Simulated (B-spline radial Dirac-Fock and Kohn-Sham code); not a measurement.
Form factor and incoherent scattering function of Es⁶¹⁺

System: einsteinium as Es⁶¹⁺ in the configuration [Kr] 4d2.

These are calculated numbers from a radial atomic solver; the model is relativistic Hartree-Fock (Dirac-Fock) wave functions, averaged over the configuration. f₀ is the Fourier transform of the spherical electron density, S the Waller-Hartree incoherent function, and s = sin θ/λ.

```csv
s (Å⁻¹),f₀,S
0,38.000,0.000
0.05,37.978,0.021
0.1,37.911,0.084
0.15,37.800,0.188
0.2,37.647,0.332
0.25,37.450,0.514
0.3,37.213,0.734
0.35,36.936,0.987
0.4,36.620,1.273
0.45,36.269,1.588
0.5,35.883,1.930
0.6,35.017,2.680
0.7,34.043,3.502
0.8,32.980,4.371
0.9,31.849,5.269
1,30.672,6.178
1.1,29.468,7.086
1.2,28.257,7.982
1.4,25.877,9.716
1.6,23.638,11.353
1.8,21.606,12.885
2,19.810,14.307
2.5,16.278,17.374
3,13.720,19.810
3.5,11.668,21.819
4,9.912,23.569
5,7.258,26.527
6,5.744,28.847
```

f₀ starts at the number of electrons, 38, and has fallen to half at s ≈ 2.11 Å⁻¹. The sum of ⟨r²⟩ over the electrons is 1.209 bohr².
